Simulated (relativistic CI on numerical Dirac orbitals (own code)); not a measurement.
Radial Dirac CI calculation of Mt.

Command:

```sh
python run_levels.py task.json out
```

Input:

```
atom Mt  Z=109  charge=0  electrons=109
nucleus A=277  rms_radius_fm=6.0196
hamiltonian dirac-coulomb  breit=on  qed=on  c_scale=1
orbitals kli  potential=per-configuration
slater_scale 1
correlation none
mixing on
grid step=0.0125 r_max=323.6
scf mixing=0.4 start=green max_iterations=150 tolerance=2e-08 node_fill=0.05
configurations
  [Rn] 5f14 6d7 7s2
  [Rn] 5f14 6d8 7s
end
```

Output:

```
SCF 1: [Rn] 5f14 6d7 7s2
 iter      energy (Ha)   residual   last orbital (Ha)
    1    -43892.914527   2.67e+00     -0.68682
    2    -43920.939656   1.22e+00     -0.36211
    3    -43924.469415   6.00e-01     -0.40688
    4    -43925.569729   6.47e-02     -0.45313
    5    -43925.588619   1.03e-02     -0.44978
    6    -43925.592537   5.09e-03     -0.45317
    7    -43925.593240   7.83e-04     -0.45407
    8    -43925.593306   3.64e-04     -0.45403
    9    -43925.593276   7.09e-05     -0.45397
   10    -43925.593267   1.25e-06     -0.45399
   11    -43925.593267   7.66e-07     -0.45399
   12    -43925.593267   1.55e-08     -0.45399
SCF 2: [Rn] 5f14 6d8 7s
 iter      energy (Ha)   residual   last orbital (Ha)
    1    -43892.088385   2.67e+00     -0.68682
    2    -43920.863191   1.21e+00     -0.35020
    3    -43924.366359   6.05e-01     -0.38729
    4    -43925.482847   6.77e-02     -0.41920
    5    -43925.505211   9.19e-03     -0.41576
    6    -43925.509467   6.66e-03     -0.41995
    7    -43925.508950   7.87e-04     -0.41908
    8    -43925.509075   3.57e-04     -0.41896
    9    -43925.509036   4.70e-05     -0.41887
   10    -43925.509041   2.07e-06     -0.41890
   11    -43925.509041   5.00e-07     -0.41890
   12    -43925.509041   1.49e-08     -0.41890
orbital energies (Ha): 5f5/2 -2.0631  5f7/2 -1.8856  6s -4.2283  6p1/2 -2.9827  6p3/2 -1.7607  6d3/2 -0.4242  6d5/2 -0.3439  7s -0.4540
configuration averages (Ha): Dirac-Coulomb, Breit, QED
  6d7 7s2                     -43925.593267   71.483162   51.392428
  6d8 7s                      -43925.509041   71.482068   51.390596
levels: no., configuration, term, J, E (cm-1), weight
   1 6d7 7s2                4F   9/2              0.0  0.76
   2 6d7 7s2                2P   3/2           5029.7  0.49
   3 6d7 7s2                2D   5/2           9661.6  0.41
   4 6d7 7s2                4F   7/2          11241.7  0.92
   5 6d7 7s2                4F   3/2          16622.5  0.50
   6 6d7 7s2                2G   9/2          17614.9  0.47
   7 6d7 7s2                2P   1/2          17799.5  0.57
   8 6d7 7s2                4P   5/2          18897.0  0.70
   9 6d8 7s                 4F   9/2          22723.2  0.93
  10 6d7 7s2                2G   7/2          23728.4  0.66
  11 6d7 7s2                2H   11/2         24095.4  1.00
  12 6d7 7s2                2D   5/2          27029.8  0.29
  13 6d8 7s                 4F   7/2          28454.5  0.64
  14 6d7 7s2                4P   3/2          28541.3  0.44
lowest total energy -43802.836219 Ha
end: converged
```

With so few configurations and no correlation, terms lie too far apart (by 10 to 50 % or more near neutrality), their order can be wrong, and levels of other configurations are missing. Terms and fine structure of an open d or f shell near neutrality can be off by tens of per cent either way.
